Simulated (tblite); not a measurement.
A tight-binding relaxation on `[CH2]([GeH3])C[C@@H](C=C)O`.

Computed with GFN2-xTB geometry optimisation, gas phase (tblite 0.8.0). Start geometry: from a force field or distance geometry. The command runs a driver script over a list of jobs; the input below is this job's line of settings and its coordinates in Å.

Command:
```bash
OMP_NUM_THREADS=1 python probes_run.py task.json out
```

Input:
```
{"job": {"kind": "relax", "xc": "GFN2-xTB", "basis": "xTB"}, "charge": 0, "multiplicity": 1}
C     -2.726800     0.941400     0.337700
C     -2.032500     0.258000    -0.570000
C     -0.516300     0.292400    -0.586900
O     -0.147600     1.058500     0.513000
C      0.096600    -1.056500    -0.604600
C      1.595400    -0.867800    -0.643600
Ge     2.229800     0.107600     0.909600
H     -2.269000     1.577200     1.099300
H     -3.824300     0.882200     0.327000
H     -2.556300    -0.361100    -1.290300
H     -0.245200     0.879600    -1.476100
H     -0.515400     0.567700     1.316300
H     -0.245600    -1.682400    -1.446400
H     -0.168200    -1.568300     0.351300
H      1.824400    -0.220800    -1.527900
H      2.138100    -1.824300    -0.758700
H      1.518100    -0.354200     2.202100
H      2.100900     1.641900     0.744800
H      3.734100    -0.262000     1.096000
```

Output:
```
step      E/eV     max force
  0    -619.19224    2.460
  1    -619.38749    0.733
  2    -619.43834    0.567
  3    -619.47392    0.499
  4    -619.49779    0.599
  5    -619.52135    0.435
  6    -619.54140    0.393
  7    -619.55837    0.362
  8    -619.57417    0.332
  9    -619.58766    0.323
... (74 lines left out)
 84    -619.67173    0.017
 85    -619.67177    0.017
 86    -619.67182    0.017
 87    -619.67186    0.014
 88    -619.67190    0.015
 89    -619.67193    0.014
 90    -619.67197    0.016
 91    -619.67203    0.019
 92    -619.67208    0.013
 93    -619.67210    0.009
```

«max force» is the largest atomic force in eV/Å.

From which step on does the largest force stay under 0.1 eV/Å, and how much energy is left to gain from there?

From step 24 (0.083 eV/Å), 14.0 meV above the end.

In short: energy lowered by 11.1 kcal/mol over 93 steps; largest atomic force 0.009 eV/Å at the end.

Give the final coordinates.

0.244 Å rms from the input after alignment:
```
atom  x, y, z in Å
C1    -2.9293    0.8315    0.2568
C2    -2.0620    0.3255   -0.6002
C3    -0.5665    0.3994   -0.4752
O4    -0.1327    1.0423    0.7005
C5     0.0559   -1.0021   -0.5599
C6     1.5736   -0.9216   -0.6021
Ge7    2.4077    0.1384    0.8515
H8    -2.6251    1.3879    1.1287
H9    -3.9905    0.7321    0.1086
H10   -2.4037   -0.2053   -1.4782
H11   -0.1676    1.0073   -1.2978
H12   -0.6148    0.6617    1.4433
H13   -0.3238   -1.5171   -1.4455
H14   -0.2608   -1.5680    0.3215
H15    1.8880   -0.4979   -1.5582
H16    1.9844   -1.9323   -0.5563
H17    1.8687   -0.1967    2.2065
H18    2.4316    1.6131    0.6579
H19    3.8572   -0.2890    0.8905
```

On one thread, Arm Neoverse V1 (aarch64), no GPU (shared host), this took 0.66 s.
Labels such as C1 count atoms from 1, the log's own numbers from 0.
